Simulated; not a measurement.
A nudged elastic band was laid between two geometries of C2H7FSi (11 atoms, charge 0, multiplicity 1).

Theory: RKS PBE0/6-31G*.

```
movable images  : 4
climbing image  : no
spring          : 5.0 eV/Å²
optimiser       : quadratic models (default)
start path      : through a guess of the saddle point
force threshold : 0.05 eV/Å
iteration limit : 60
end points      : relaxed
```

Initial state:

```xyz
11
Properties=species:S:1:pos:R:3
Si 0.120 0.004 0.006
F 0.237 -0.106 1.618
H 1.511 0.108 -0.524
C -0.850 1.542 -0.423
H -1.877 1.487 -0.045
H -0.383 2.438 0.001
H -0.899 1.674 -1.510
C -0.703 -1.544 -0.642
H -1.709 -1.664 -0.224
H -0.797 -1.500 -1.734
H -0.125 -2.440 -0.392
```

Final state:

```xyz
11
Properties=species:S:1:pos:R:3
Si 0.265 0.026 -0.974
F 1.186 0.073 1.103
H 1.993 0.089 0.609
C -0.969 1.439 -0.612
H -1.762 1.407 -1.375
H -1.461 1.330 0.362
H -0.506 2.430 -0.665
C -0.868 -1.467 -0.609
H -1.503 -1.336 0.276
H -1.541 -1.586 -1.472
H -0.311 -2.405 -0.513
```

Task: What changes between the two ends?

Result: Bonds broken: Si1–F2, Si1–H3. Bonds formed: F2–H3. C2H7FSi becomes C2H6Si + FH.

Task: Give the energies along the band, and the barrier.

Result: It converged. The highest image is number 4 of 0 to 5, 3.80 eV above the first end and 0.02 eV above the last; the last end lies 3.78 eV above the first. Neighbouring images differ by up to 2.4 eV, so the band resolves the path poorly. No image climbed, so the highest image needn't sit at the top of the path. The orbitals stay closed-shell, which can raise the energy where a bond breaks towards radicals; this wasn't checked here.

| image | path coordinate (Å) | energy (eV) | Si1–F2 (Å) | Si1–H3 (Å) | F2–H3 (Å) |
| --- | --- | --- | --- | --- | --- |
| 0 | 0.00 | 0.00 | 1.62 | 1.49 | 2.50 |
| 1 | 0.95 | 0.03 | 1.62 | 1.49 | 2.50 |
| 2 | 1.90 | 0.18 | 1.62 | 1.49 | 2.39 |
| 3 | 2.85 | 2.57 | 1.73 | 1.60 | 1.68 |
| 4 | 3.80 | 3.80 | 2.32 | 2.34 | 0.95 |
| 5 | 4.75 | 3.78 | 2.27 | 2.34 | 0.95 |

Task: What is the geometry of the highest image?

Result: 
```xyz
11
Properties=species:S:1:pos:R:3
Si 0.300 0.031 -0.937
F 1.088 0.003 1.244
H 1.904 0.018 0.764
C -0.946 1.455 -0.641
H -1.962 1.204 -0.969
H -0.997 1.646 0.441
H -0.638 2.389 -1.122
C -0.863 -1.459 -0.677
H -1.557 -1.325 0.162
H -1.477 -1.556 -1.586
H -0.327 -2.405 -0.550
```

The band took 12 iterations and roughly 3 core-minutes.

Time of the run: 3.3 min on 1 thread of AMD EPYC 7R43 64-Core Processor (Zen 3), on a shared host, peak memory 0.17 GiB.
